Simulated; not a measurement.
Reactions of CH$_{4}$BFO$_{2}$, SMILES `OB(O)CF`.

Program: an electronic-structure code. Geometries: PBE0-D4/def2-TZVP. ΔE: electronic, gas phase. CBS: MP2 limit from def2 TZ/QZ plus the TZ coupled-cluster correction, frozen cores. This one scheme is used for every species. Triplets are unrestricted, without spin–orbit coupling. Each species was taken in one conformer, which may not be the lowest.

Q: Order these by ΔE at CCSD(T)/CBS, lowest first. (Best estimate.)
A. `OB(O)CF` + H₂S → `OB(O)S` + `CF`
B. `OB(O)CF` + NH₃ → `NCB(O)O` + H–F
C. `OB(O)CF` + NH₃ → `NB(O)CF` + H₂O
D. `OB(O)CF` → `[CH2]` (triplet) + `OB(O)F`
E. `OB(O)CF` + `CCO` → `CCOB(O)O` + `CF`
F. `OB(O)CF` + H–F → `OB(O)F` + `CF`
G. `OB(O)CF` → `OBOCF`
H. `OB(O)CF` + CH₃SH → `CSB(O)CF` + H₂O

A: F (-154.2 kJ/mol), E (-145.0 kJ/mol), A (-70.3 kJ/mol), B (-45.6 kJ/mol), C (+3.6 kJ/mol), G (+32.8 kJ/mol), H (+47.7 kJ/mol), D (+223.7 kJ/mol).

Largest T1 diagnostic: 0.013, for `OBOCF`.

Wall times of runs on species here: PBE0-D4/def2-TZVP relaxation (16 runs), 0.6 to 45 s each. They ran on 2 to 4 threads of various AMD EPYC, Arm Neoverse and Intel Xeon processors (where recorded), plus one NVIDIA H100 GPU for one of the runs. Some shared hosts and GPUs; development build.
